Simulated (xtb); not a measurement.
Input for xtb:
```
$ xtb mol.xyz --gfn 1 --chrg -1 --gbsa chcl3 --json

# file mol.xyz
6

C     -0.00058846    -0.06735310     0.13145175
C      0.01272709     0.42165409     1.28692893
C     -0.00916618    -0.23508926    -1.20054090
H      0.00817204    -0.08669387     2.25254432
H      0.90933867    -0.33006222    -1.78374476
H     -0.93534543    -0.29851433    -1.77583821
```

What does this run give for the total energy, partial charges in atom order, HOMO-LUMO gap?


```
Property                                                                           Result
-----------------------------  ----------------------------------------------------------
total energy                                                                   -8.1265 Eh
partial charges in atom order  C1 -0.01, C2 -0.53, C3 -0.39, H4 -0.02, H5 -0.03, H6 -0.03
HOMO-LUMO gap                                                                     4.41 eV
```
